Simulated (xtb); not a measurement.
xtb input (GFN-FF):

```bash
xtb mol.xyz --gfnff --opt tight --chrg 0 --uhf 0
```
mol.xyz:
```
12

C     -2.27768496    -0.34772585    -0.48406704
O     -0.85449973    -0.16268489    -0.46731033
C     -0.31255778     0.04371677     0.74406184
O     -0.95215966     0.07703735     1.76904213
C      1.14975849     0.22876053     0.71620496
C      1.97671426     0.21796843    -0.32280029
F      1.60791027     0.02782826    -1.58753276
H     -2.53720289    -0.49887169    -1.52781268
H     -2.78110505     0.53227270    -0.08552718
H     -2.55609744    -1.21616570     0.11171981
H      1.59325945     0.39538965     1.68732073
H      3.04584860     0.36578175    -0.23215702
```

Output:

```
           -------------------------------------------------
          |                Calculation Setup                |
           -------------------------------------------------

          ==================== Thresholds ====================
          CN  :   150.00000
          rep :   500.00000
          disp:  2500.00000
          HB1 :   250.00000
          HB2 :   450.00000

          Pauling EN used:
          Z : 1  EN :  2.20
          Z : 6  EN :  2.55
          Z : 8  EN :  3.44
          Z : 9  EN :  3.98
          electric field strengths (au): 0.000

           -------------------------------------------------
          |           Force Field Initialization            |
           -------------------------------------------------

          distances ...
          ----------------------------------------
          generating topology and atomic info file ...
          pair mat ...
          computing topology distances matrix with Floyd-Warshall algo ...
          making topology EEQ charges ...
          #fragments for EEQ constrain: 1
          ----------------------------------------
          generating topology and atomic info file ...
          pair mat ...
          computing topology distances matrix with Floyd-Warshall algo ...
          making topology EEQ charges ...
          #fragments for EEQ constrain: 1
          rings ...
          # BATM   50
          # H in HB   5
          doing iterative Hueckel for 1 subsystem(s) ...

  atom   neighbors  erfCN metchar sp-hybrid imet pi  qest     coordinates
    1  C       4    3.50   0.00         3    0    0   0.034   -4.304201   -0.657107   -0.914754
    2  O       2    1.92   0.00         3    0    1  -0.299   -1.614770   -0.307430   -0.883089
    3  C       3    2.82   0.00         2    0    1   0.237   -0.590649    0.082613    1.406073
    4  O       1    0.98   0.00         2    0    1  -0.341   -1.799321    0.145579    3.343005
    5  C       3    2.79   0.00         2    0    1   0.003    2.172729    0.432295    1.353431
    6  C       3    2.79   0.00         2    0    1   0.091    3.735449    0.411901   -0.610004
    7  F       1    0.98   0.00         0    0    1  -0.228    3.038510    0.052588   -3.000002
    8  H       1    0.97   0.00         0    0    0   0.098   -4.794619   -0.942731   -2.887148
    9  H       1    0.97   0.00         0    0    0   0.098   -5.255527    1.005850   -0.161623
   10  H       1    0.97   0.00         0    0    0   0.098   -4.830324   -2.298220    0.211120
   11  H       1    0.97   0.00         0    0    0   0.109    3.010824    0.747178    3.188574
   12  H       1    0.97   0.00         0    0    0   0.102    5.755820    0.691227   -0.438713

          #atoms :   12
          #bonds :   11
          #angl  :   16
          #tors  :   16
          #nmol  :   1
          #optfrag :   1
[...]
O           -0.97435107381561        0.06159445545875        1.65746772472182
C            1.13917959749642        0.22959754362900        0.73569220647378
C            1.95690887120445        0.21706586679507       -0.30820800315127
F            1.55960737796638        0.02393672307708       -1.56692710873979
H           -2.64783045416253       -0.50663105819489       -1.47039598717363
H           -2.65370729543810        0.56288808773486       -0.02740952417507
H           -2.42678322534017       -1.20044226079058        0.17151747451871
H            1.52858268087085        0.39139258301411        1.72566929542179
H            3.01624945236018        0.36859944321114       -0.17341541007948

 Bond Distances (Angstroems)
 ---------------------------
C1-O2=1.3889         C1-H8=1.0926         C1-H9=1.0934         C1-H10=1.0934        O2-C1=1.3889         O2-C3=1.3615
C3-O2=1.3615         C3-O4=1.2150         C3-C5=1.4655         O4-C3=1.2150         C5-C3=1.4655         C5-C6=1.3261
C5-H11=1.0760        C6-C5=1.3261         C6-F7=1.3340         C6-H12=1.0786        F7-C6=1.3340         H8-C1=1.0926
H9-C1=1.0934         H10-C1=1.0934        H11-C5=1.0760        H12-C6=1.0786
 C  H  Rav=1.0868 sigma=0.0078  Rmin=1.0760  Rmax=1.0934     5
 C  C  Rav=1.3958 sigma=0.0697  Rmin=1.3261  Rmax=1.4655     2
 O  C  Rav=1.3218 sigma=0.0763  Rmin=1.2150  Rmax=1.3889     3
 F  C  Rav=1.3340 sigma=0.0000  Rmin=1.3340  Rmax=1.3340     1

 selected bond angles (degree)
 --------------------
H8-C1-O2=108.74                H9-C1-O2=108.63                H9-C1-H8=110.50                H10-C1-O2=108.63
H10-C1-H8=110.50               H10-C1-H9=109.78               C3-O2-C1=109.90                O4-C3-O2=122.70
C5-C3-O2=118.40                C5-C3-O4=118.90                C6-C5-C3=123.88                H11-C5-C3=115.96
H11-C5-C6=120.17               F7-C6-C5=124.09                H12-C6-C5=120.39               H12-C6-F7=115.52

 selected dihedral angles (degree)
 ---------------------------------
C3-O2-C1-H8=180.00            C3-O2-C1-H9= 59.69            C3-O2-C1-H10=300.31           O4-C3-O2-C1=  0.00
C5-C3-O2-C1=180.00            C6-C5-C3-O2=  0.00            C6-C5-C3-O4=180.00            H11-C5-C3-O2=180.00
H11-C5-C3-O4=  0.00           F7-C6-C5-C3=  0.00            F7-C6-C5-H11=180.00           H12-C6-C5-C3=180.00
H12-C6-C5-H11=  0.00
           -------------------------------------------------
          |                Final Singlepoint                |
           -------------------------------------------------
         :::::::::::::::::::::::::::::::::::::::::::::::::::::
         ::                     SUMMARY                     ::
         :::::::::::::::::::::::::::::::::::::::::::::::::::::
         :: total energy              -1.962968619022 Eh    ::
         :: gradient norm              0.000129868756 Eh/a0 ::
         ::.................................................::
         :: bond energy               -1.949377583951 Eh    ::
         :: angle energy               0.002267226441 Eh    ::
         :: torsion energy             0.000000044020 Eh    ::
         :: repulsion energy           0.125669090146 Eh    ::
         :: electrostat energy        -0.131922141975 Eh    ::
         :: dispersion energy         -0.005002162445 Eh    ::
         :: HB energy                 -0.000000053541 Eh    ::
         :: XB energy                  0.000000000000 Eh    ::
         :: bonded atm energy         -0.004603037715 Eh    ::
         :: external energy            0.000000000000 Eh    ::
         :: add. restraining           0.000000000000 Eh    ::
         :: total charge               0.000000000000 e     ::
         :::::::::::::::::::::::::::::::::::::::::::::::::::::

           -------------------------------------------------
          |                Property Printout                |
           -------------------------------------------------

molecular dipole:
                 x           y           z       tot (Debye)
 q only:       -0.132      -0.012       0.046       0.357
           -------------------------------------------------
          |                Geometry Summary                 |
           -------------------------------------------------

      molecular mass/u    :      104.0798604
   center of mass at/Å    :        0.0367125      -0.0010379      -0.0510792
  moments of inertia/u·Å² :        0.1041055E+03   0.2464705E+03   0.3473502E+03
rotational constants/cm⁻¹ :        0.1619283E+00   0.6839613E-01   0.4853209E-01

 * 10 selected distances

     #   Z          #   Z                                           value/Å
     1   6 C        2   8 O                                       1.3889245 (max)
Note: The following floating-point exceptions are signalling: IEEE_UNDERFLOW_FLAG IEEE_DENORMAL
normal termination of xtb
     2   8 O        3   6 C                                       1.3614512
     3   6 C        4   8 O                                       1.2150101
     5   6 C        6   6 C                                       1.3261094
     6   6 C        7   9 F                                       1.3339871
     1   6 C        8   1 H                                       1.0925785
     1   6 C        9   1 H                                       1.0934097
     1   6 C       10   1 H                                       1.0934097
     5   6 C       11   1 H                                       1.0760424 (min)
     6   6 C       12   1 H                                       1.0785797

 * 4 distinct bonds (by element types)

   Z      Z             #   av. dist./Å        max./Å        min./Å
   1 H    6 C           5     1.0868040     1.0934097     1.0760424
   6 C    6 C           1     1.3261094     1.3261094     1.3261094
   6 C    8 O           3     1.3217953     1.3889245     1.2150101
   6 C    9 F           1     1.3339871     1.3339871     1.3339871

optimized geometry written to: xtbopt.xyz

           -------------------------------------------------
          | TOTAL ENERGY               -1.962968619022 Eh   |
          | GRADIENT NORM               0.000129868756 Eh/α |
           -------------------------------------------------
########################################################################
[WARNING] Runtime exception occurred
-1- gfnff_setup: Could not read topology file.
########################################################################

------------------------------------------------------------------------
------------------------------------------------------------------------
 total:
 SCF:
 ANC optimizer:
```
